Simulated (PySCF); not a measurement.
Calculation: PySCF with PBE-D3(BJ)/def2-TZVP // PBE0-D3(BJ)/def2-SVP. Gas-phase values, no solvent. One relaxed conformer stands for a flexible species; it need not be the lowest. Delta-SCF ions had no search for a lower state. 

Reference species (SMILES): `c1csc(-c2ccc[se]2)c1` (S–C–C–Se torsion 180°) (neutral, multiplicity 1).

The vertical ionisation energy (Delta-SCF) comes out as 7.35 eV and the HOMO–LUMO gap comes out as 2.83 eV. The S1 oscillator strength is 0.524. The LUMO is -2.21 eV.

Changed species: `CC1(C=CC=C1c1sccc1)C` (C–C–C–S torsion 179°) (E = C(C)(C); the reference has E = [Se]).

**Question.** Predict the effect on the vertical ionisation energy (Delta-SCF), HOMO–LUMO gap, S1 oscillator strength and LUMO.

**Answer.** the vertical ionisation energy (Delta-SCF) decreases by 0.33 eV, to 7.02 eV; the HOMO–LUMO gap falls by 0.25 eV, to 2.58 eV; the S1 oscillator strength goes up by 0.075, to 0.599; the LUMO increases by 0.06 eV, to -2.15 eV.
